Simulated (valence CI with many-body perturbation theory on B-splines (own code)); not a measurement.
**A CI+MBPT run for Es17+**

Calculated by configuration interaction combined with many-body perturbation theory (CI+MBPT): four valence electrons over a frozen Dirac-Fock core [Xe] 4f14 5d10, radial functions for each j: 8 s, 8 p, 9 d, 9 f, 6 g, 3 h, 2 i, with the one-electron correlation potential Σ1 (screened to all orders), the two-electron term Σ2, the three-electron term Σ3, Breit, model QED; selected single and double excitations, second order for the rest, scaled by the run's own slope (own B-spline code, finite nucleus).

Command, and the settings that its task file holds:

```sh
python run_cv.py task.json out
```

```
atom Es  Z=99  mass_number=252  rms_radius_fm=5.8505
core [Xe] 4f14 5d10
valence 5f2 6s2
avg = 1
basis = L
breit = 1
cap = 40000
capref = 1200
cscale = 1
de = 0.0
dress = 0
eps = 2e-08
extrap = 1
h = 0.27
hh = 1
l2 = 3
lcore = 6
maxit = 60
n2 = 5
natural = 1
nlev = 60
nno = [5, 5, 6, 7, 5, 3, 2]
nroot = 26
nsp = [3, 3, 3, 2, 1, 0, 0]
pt2 = 1
qed = 1
rpa = 1
s1 = 1
s2 = 1
s3 = 1
screen = 1
tol = 2e-05
whole = 1
```

(1) Roughly how long does this run take on one core of Intel(R) Xeon(R) Processor @ 2.30GHz, and how much memory?

Log. The first blocks belong to the next ion, which gives the ionisation energy. Fields: 2J, parity (1 odd), roots, reference size, generating configurations, candidates as configurations/state functions, variational space P, stored matrix elements, Davidson steps; e2 is the range of second-order energies in hartree. The first line gives the box (bohr), its intervals, the orbitals and the steps of their self-consistent field. Window is the range of levels sought, series limit the energy at which the first omitted orbital would enter, core excitation an estimate of the first excitation out of the core, left out the lowest levels not solved, and shifts from estimates the range by which levels moved from their first estimate, all in cm⁻¹.

```
rmax 10.5 intervals 61 orbitals 82 references ['5f2 6s2', '5f 6s2 6p', '5f3 6s', '6s2 6p2', '5f2 6s 6p'] scf 5 t 2.3
2J=5 par=1 roots 2 ref 44 generators 8 cand 7467/19910 P 1486/4000 nnz 3.4e+06 it 6
2J=5 par=1 roots 2 ref 44 generators 18 cand 12833/37683 P 2818/7682 nnz 1e+07 it 5
   second order: generators 35 cand 19329/55822 e2 -0.00005 -0.00003
2J=7 par=1 roots 2 ref 40 generators 8 cand 7479/21316 P 1338/4000 nnz 3.2e+06 it 5
2J=7 par=1 roots 2 ref 40 generators 16 cand 14348/47042 P 3101/9461 nnz 1.6e+07 it 6
   second order: generators 32 cand 22251/72384 e2 -0.00005 -0.00003
reference levels 830, estimated 162, window 257353 1/cm; series limit 1558361, core excitation 1100189
2J=8 par=0 roots 6 ref 96 generators 17 cand 27804/273110 P 1948/7997 nnz 7.6e+06 it 7
2J=8 par=0 roots 6 ref 96 generators 58 cand 63493/725259 P 6409/37494 nnz 1.2e+08 it 9
   second order: generators 95 cand 104939/1336989 e2 -0.00025 -0.00020
2J=4 par=0 roots 6 ref 91 generators 18 cand 27567/218543 P 2214/7998 nnz 6.9e+06 it 5
2J=4 par=0 roots 6 ref 91 generators 68 cand 68809/645154 P 7987/39670 nnz 1.2e+08 it 8
   second order: generators 106 cand 106177/1041016 e2 -0.00017 -0.00012
2J=10 par=0 roots 2 ref 72 generators 6 cand 21039/197858 P 1544/7995 nnz 9e+06 it 5
2J=10 par=0 roots 2 ref 72 generators 21 cand 47292/477691 P 4328/26271 nnz 7.9e+07 it 5
   second order: generators 43 cand 77983/953979 e2 -0.00019 -0.00017
2J=6 par=0 roots 5 ref 86 generators 15 cand 30909/289870 P 1952/7998 nnz 7.1e+06 it 5
2J=6 par=0 roots 5 ref 86 generators 52 cand 64027/635294 P 6768/37660 nnz 1.2e+08 it 7
   second order: generators 88 cand 102760/1126254 e2 -0.00019 -0.00012
2J=0 par=0 roots 3 ref 29 generators 8 cand 16263/31671 P 3446/5588 nnz 3.1e+06 it 5
2J=0 par=0 roots 3 ref 29 generators 30 cand 46553/107593 P 5588/9527 nnz 6.2e+06 it 8
   second order: generators 49 cand 68057/167672 e2 -0.00009 -0.00005
2J=12 par=0 roots 2 ref 60 generators 4 cand 9955/83550 P 1652/7984 nnz 1.1e+07 it 5
2J=12 par=0 roots 2 ref 60 generators 18 cand 40571/456697 P 3718/21590 nnz 6.2e+07 it 6
   second order: generators 28 cand 51865/639735 e2 -0.00017 -0.00015
2J=2 par=0 roots 2 ref 51 generators 7 cand 21202/113479 P 2252/7999 nnz 7.5e+06 it 5
2J=2 par=0 roots 2 ref 51 generators 26 cand 52252/317012 P 4939/19196 nnz 3.6e+07 it 5
   second order: generators 47 cand 78355/522090 e2 -0.00016 -0.00013
2J=8 par=1 roots 13 ref 50 generators 13 cand 19431/176417 P 1144/7999 nnz 8.8e+06 it 10
...
2J=16 par=1 roots 3 ref 6 generators 9 cand 21060/206298 P 4075/28521 nnz 1.2e+08 it 8
   second order: generators 27 cand 40354/437509 e2 -0.00012 -0.00009
2J=0 par=1 roots 3 ref 11 generators 7 cand 13414/29069 P 4200/7997 nnz 6.7e+06 it 5
2J=0 par=1 roots 3 ref 11 generators 21 cand 34411/85559 P 7484/15267 nnz 2e+07 it 6
   second order: generators 44 cand 70208/191484 e2 -0.00008 -0.00006
2J=18 par=1 roots 1 ref 1 generators 1 cand 3925/26479 P 1551/7978 nnz 1.1e+07 it 4
2J=18 par=1 roots 1 ref 1 generators 5 cand 16987/145223 P 2583/15403 nnz 4e+07 it 5
   second order: generators 13 cand 36291/359419 e2 -0.00013 -0.00013
left out: unestimated 426715, estimated 274553, shifts from estimates -183 to 41
operators 8.5
```

The Davidson iterations converged.

No measured levels were compared; by estimate terms of the open shell hold to a few per cent of their energy, and close levels can change places; configurations with another count of f electrons can be misplaced by thousands of cm⁻¹. Core correlation moves these levels by up to 20000 cm⁻¹, and in measured spectra 5 to 20 % of such shifts remained as error; rates that hang on mixing are uncertain with them.

```yaml
Valence_energy: -55.68098 hartree
Ionisation_energy: "331.59 eV (NIST: 342 ± 17 eV (theoretical))"
Reference_configurations_for_the_orbitals: 5f2 6s2, 5f 6s2 6p, 5f3 6s, 6s2 6p2, 5f2 6s 6p
Radial_orbitals: 82
Box_radius: 10.47 bohr
Largest_variational_space: 39670
Lowest_levels: (5f5/2^2 6s^2) J=4 0.0000, (5f5/2^2 6s^2) J=2 0.9744, (5f5/2 5f7/2 6s^2) J=5 2.618, (5f5/2 6s^2 6p1/2) J=3 2.835, (5f5/2 5f7/2 6s^2) J=4 3.128, (5f5/2 5f7/2 6s^2) J=3 3.410, (5f5/2^2 6s^2) J=0 4.209, (5f5/2 6s^2 6p1/2) J=2 4.261, (5f5/2 5f7/2 6s^2) J=6 4.513, (5f5/2 5f7/2 6s^2) J=2 5.411, (5f7/2^2 6s^2) J=4 6.172, (5f5/2 5f7/2 6s^2) J=1 6.193, (5f7/2 6s^2 6p1/2) J=3 6.430, (5f7/2^2 6s^2) J=6 6.938 eV
```

Levels are named by their leading jj configuration (3d3/2^4 stands for four electrons in 3d with j = 3/2), which in mixed levels can hold well under half, so a name can repeat and another be missing.

Answers

(1) 9.9 min on 1 thread of Intel(R) Xeon(R) Processor @ 2.30GHz, with other jobs on the host, peak memory 1.4 GiB.
